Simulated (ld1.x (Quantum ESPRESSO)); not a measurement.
## Pseudopotential generation for Es (Z = 99): RRKJ, Wu–Cohen, scalar-relativistic.

| Quantity | Value |
| --- | --- |
| Element | Es |
| Generator | ld1.x (Quantum ESPRESSO) 7.5 |
| Type | norm-conserving RRKJ (Kleinman–Bylander form) |
| Functional | Wu–Cohen |
| Relativity | scalar-relativistic |
| Frozen core | [Rn] |
| Valence charge | 13 |
| Reference configuration | 5f11 6d0 7s1 7p1 |
| Partial waves | 7s (bound): rc 2.75 bohr; 7p (bound): rc 3.20 bohr; 6d (bound, empty): rc 4.15 bohr; 5f (bound): rc 0.85 bohr |
| Local potential | all-electron potential smoothed inside 3.95 bohr (lloc = -1) |
| Core correction | Bessel-smoothed model core inside 0.55 bohr |
| rho0 | 0.01 |

All-electron outer shells of the reference configuration (Wu–Cohen, scalar-relativistic, ld1.x):

| shell | level (eV) | outermost node (bohr) | outermost maximum (bohr) |
| --- | --- | --- | --- |
| 6s | -60.15 | 0.67 | 1.17 |
| 6p | -26.49 | 0.77 | 1.43 |
| 5f | -6.43 | 0.38 | 0.84 |
| 7s | -5.14 | 1.53 | 3.13 |
| 6d | -1.90 | 0.93 | 2.29 |
| 7p | -1.64 | 2.01 | 4.92 |

**Question.** Does this generation succeed?

**Answer.** No. ld1.x (Quantum ESPRESSO) 7.5 stopped with "compute_chi: n is too large": the Bessel-function wave could not be built (negative determinant in compute_phi), and the routine for χ then failed on it.

Time and hardware: the calculation behind this lasted 0.19 s of wall time on one thread (processor not recorded).
